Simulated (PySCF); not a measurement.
The same groups moved round the core (benzothiophene ethynyl+boryl). Gas-phase values, no solvent. One relaxed conformer stands for each flexible species; it need not be the lowest. Strings in code marks are SMILES.

The brightest of the four lowest singlets (TDA) from two functionals at the same geometries (PBE0-D3(BJ)/def2-SVP), both in PySCF: PBE-D3(BJ)/def2-TZVP and ωB97X-D3(BJ)/def2-TZVP. Excitations are Tamm–Dancoff values on a coarser integration grid. The basis has no diffuse functions, so Rydberg states are missing or too high.

| species | ωB97X-D3(BJ)/def2-TZVP (eV) |
|---|---|
| `c12ccc(c(B)c2scc1)C#C` | 5.25 |
| `c1c2c(ccs2)c(B)c(c1)C#C` | 5.37 |
| `Bc1c(C#C)sc2ccccc12` | 4.31 |
| `Bc1cc(C#C)c2ccsc2c1` | 5.58 |
| `c1(cc(c2c(c1)scc2)B)C#C` | 5.41 |
| `Bc1cc2c(C#C)cccc2s1` | 4.57 |
| `c1cc(cc2cc(sc21)B)C#C` | 5.39 |
| `Bc1cc2cccc(C#C)c2s1` | 5.27 |
| `Bc1cc2ccsc2cc1C#C` | 5.53 |
| `c12c(ccc(B)c2scc1)C#C` | 5.48 |

Question: What does PBE-D3(BJ)/def2-TZVP give for each?

Answer: 
- `c12ccc(c(B)c2scc1)C#C`: 4.29
- `c1c2c(ccs2)c(B)c(c1)C#C`: 3.21
- `Bc1c(C#C)sc2ccccc12`: 3.39
- `Bc1cc(C#C)c2ccsc2c1`: 3.14
- `c1(cc(c2c(c1)scc2)B)C#C`: 3.04
- `Bc1cc2c(C#C)cccc2s1`: 3.96
- `c1cc(cc2cc(sc21)B)C#C`: 3.64
- `Bc1cc2cccc(C#C)c2s1`: 4.02
- `Bc1cc2ccsc2cc1C#C`: 4.19
- `c12c(ccc(B)c2scc1)C#C`: 4.09
Over these rows, drawn at random from the members with no instability flagged (it was tested for open shells, ions and some series alone), PBE minus ωB97X-D3(BJ): mean -1.52 eV, from -2.44 eV to -0.61 eV.
